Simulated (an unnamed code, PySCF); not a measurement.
Reaction 4 R1 + R2 → 2 P1 + P2 + P3 + P4, each structure at its B3LYP-D3(BJ)/def2-TZVP stationary point, reached from a drawn start (curvature not checked).
P1: CH4 (SMILES C), charge 0, multiplicity 1.
R1, H2 (SMILES [H][H]) (charge 0, multiplicity 1):
| atom | x (Å) | y (Å) | z (Å) |
|---|---|---|---|
| H | 0.0000 | 0.0000 | 0.3720 |
| H | 0.0000 | 0.0000 | -0.3720 |
P2: HCl (SMILES Cl), charge 0, multiplicity 1.
P3: HF (SMILES F), charge 0, multiplicity 1.
P4, SiH4 (SMILES [SiH4]) (charge 0, multiplicity 1):
```xyz
5

Si     0.0000     0.0000     0.0000
H      0.8547     0.8547     0.8547
H     -0.8547    -0.8547     0.8547
H     -0.8547     0.8547    -0.8547
H      0.8547    -0.8547    -0.8547
```
R2: C2H6ClFSi (SMILES C[Si](C)(F)Cl), charge 0, multiplicity 1.

P less R. No zero-point or thermal terms.

Frozen-core correlation throughout. CBS(a, b) extrapolates the correlation energy as X⁻³ and adds the Hartree–Fock energy of set b.

Codes used: unnamed code; PySCF for the D3/D4 terms. No computed number here is a measurement.

Task: Estimate the reaction energy that SCS-MP2/cc-pV(T+d)Z returns for this input.

Result: 1.70 eV

Task: Estimate the reaction energy that BHLYP-D3(BJ)/def2-TZVPP returns for this input.

Result: 1.63 eV

Task: Predict the reaction energy from MP2/CBS(cc-pV(T+d)Z, cc-pV(Q+d)Z) + ΔCCSD(T)/cc-pV(T+d)Z.

Result: 1.75 eV
